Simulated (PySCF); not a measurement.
Ground-state electric properties of a mixed set of molecules.

All values: wB97X-D/def2-SVPD (PySCF) at GFN2-xTB geometries, gas phase, one conformer each. Core orbitals are frozen in the response; Δα² is half the sum of the squared differences of the principal polarisabilities.

Question: Rank by HOMO energy, highest first.
A. `C#Cc1n[nH]nc1F`
B. `[H]/N=C\[C@@]1([SiH3])C=CO[SiH2]1`
C. `N#CC1CCCC1`
D. `O=Cc1snnc1[SiH3]`

Answer: B (-8.52 eV), A (-9.37 eV), D (-9.80 eV), C (-10.95 eV).

Question: Rank by polarisability anisotropy Δα, lowest first.
A. `C#Cc1n[nH]nc1F`
B. `[N:1]#[C:2][CH:3]1[CH2:4][CH2:5][CH2:6][CH2:7]1` with C2–C3–C4–C5 102°, C3–C4–C5–C6 37°, C4–C5–C6–C7 -43°, C5–C6–C7–C3 31°
C. `[O:1]=[CH:2][c:3]1[s:4][n:5][n:6][c:7]1[SiH3:8]` with O1–C2–C3–S4 180°
D. `[H]/[N:1]=[CH:2]\[C@@:3]1([SiH3:4])[CH:5]=[CH:6][O:7][SiH2:8]1` with N1–C2–C3–Si4 80°

Answer: D (2.43 Å³), B (2.73 Å³), C (7.36 Å³), A (7.88 Å³).

Question: Rank by mean static polarisability, lowest first.
A. `C#Cc1n[nH]nc1F`
B. `N#CC1CCCC1`
C. `[H]/N=C\[C@@]1([SiH3])C=CO[SiH2]1`
D. `O=CC1=C([SiH3])N=NS1`

Answer: A (9.80 Å³), B (10.34 Å³), D (13.92 Å³), C (15.34 Å³).

All values together:

```tsv
SMILES	formula	μ (D)	HOMO (eV)	LUMO (eV)	α (Å³)	Δα (Å³)	electrons	α per electron (Å³)
N#CC1CCCC1	C6H9N	4.39	-10.95	1.97	10.34	2.73	52	0.199
O=Cc1snnc1[SiH3]	C3H4N2OSSi	2.64	-9.80	-1.49	13.92	7.36	74	0.188
C#Cc1n[nH]nc1F	C4H2FN3	1.36	-9.37	0.58	9.80	7.88	56	0.175
[H]/N=C\[C@@]1([SiH3])C=CO[SiH2]1	C4H9NOSi2	1.96	-8.52	1.18	15.34	2.43	76	0.202
```

Conformers: `[N:1]#[C:2][CH:3]1[CH2:4][CH2:5][CH2:6][CH2:7]1` with C2–C3–C4–C5 102°, C3–C4–C5–C6 37°, C4–C5–C6–C7 -43°, C5–C6–C7–C3 31°; `[O:1]=[CH:2][c:3]1[s:4][n:5][n:6][c:7]1[SiH3:8]` with O1–C2–C3–S4 180°; `[H]/[N:1]=[CH:2]\[C@@:3]1([SiH3:4])[CH:5]=[CH:6][O:7][SiH2:8]1` with N1–C2–C3–Si4 80°.

Run times: 4 timed runs behind this (TDDFT wB97X-D/def2-SVPD; inputs of 10 to 17 atoms) took 31 to 96 s of wall time each, on one thread of Arm Neoverse V1 or Intel Xeon Platinum 8259CL (where recorded). Some hosts were shared, so the times are rough.
